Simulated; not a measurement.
Tb II, 64 electrons, occupied as [Kr] 4d10 4f9 5s2 5p5 6s1 5f1 (not the ground configuration).

Method: Dirac Kohn-Sham, revPBE, spin-unpolarised, spherical densities, finite nucleus; open shells are shared between the two j in proportion to 2j + 1; Fermi nuclear charge, rms radius 5.06 fm; computed with a radial shooting solver on a logarithmic mesh with Libxc functionals.

Energy parts (eV):
| part | energy |
|---|---|
| total | -318829.92 |
| kinetic | 348637.51 |
| electron-nucleus | -783877.73 |
| Hartree | 123404.11 |
| exchange-correlation | -6993.81 |

Orbitals (lengths in bohr, moments of r in powers of bohr; r(max) is where P^2 peaks; r(90%) holds 90 % of the orbital's charge):
orbital      occ.  eigenvalue (eV)   r(max)      <r>      <r^4>  r(90%)
1s1/2           2        -51812.96  0.01364  0.02151  1.063e-06  0.0389
2s1/2           2        -8597.663  0.07767  0.09096  0.0001675   0.142
2p1/2           2        -8171.260  0.05859  0.07589  0.0001034   0.125
2p3/2           4        -7424.699  0.06451  0.08284  0.0001370   0.134
3s1/2           2        -1918.606   0.2200   0.2389   0.006464   0.351
3p1/2           2        -1733.155   0.2073   0.2286   0.005857   0.343
3p3/2           4        -1579.011   0.2197   0.2418   0.007230   0.362
3d3/2           4        -1259.600   0.1743   0.2141   0.005194   0.334
3d5/2           6        -1225.966   0.1778   0.2182   0.005543   0.339
4s1/2           2        -392.2689   0.5052   0.5416     0.1599   0.778
4p1/2           2        -319.6055   0.5090   0.5530     0.1817   0.805
4p3/2           4        -285.3592   0.5356   0.5831     0.2245   0.849
4d3/2           4        -165.7365   0.5423   0.6181     0.3219   0.930
4d5/2           6        -159.5552   0.5510   0.6288     0.3449   0.946
4f5/2     3.85714         -18.6922   0.5535   0.8631      2.792    1.50
4f7/2     5.14286         -17.8919   0.5587   0.8775      3.039    1.53
5s1/2           2         -62.5760    1.180    1.314      5.553    1.89
5p1/2     1.66667         -42.7116    1.285    1.467      9.114    2.14
5p3/2     3.33333         -38.0972    1.362    1.559      11.64    2.28
5f5/2    0.428571          -2.5179    7.574    8.139       8415    11.9
5f7/2    0.571429          -2.5149    7.586    8.153       8462    11.9
6s1/2           1         -12.5856    3.021    3.369      237.9    4.84

The highest occupied level is 5f7/2 at -2.515 eV. Summed over all electrons, <r^2> = 122.1 bohr^2, which gives a Langevin (diamagnetic) susceptibility term of -96.7 x 10^-6 cm^3/mol. The density falls to 0.001 e/bohr^3 at r = 4.49 bohr.

The calculation behind this needed 0.21 s of wall time on one thread (processor not recorded).
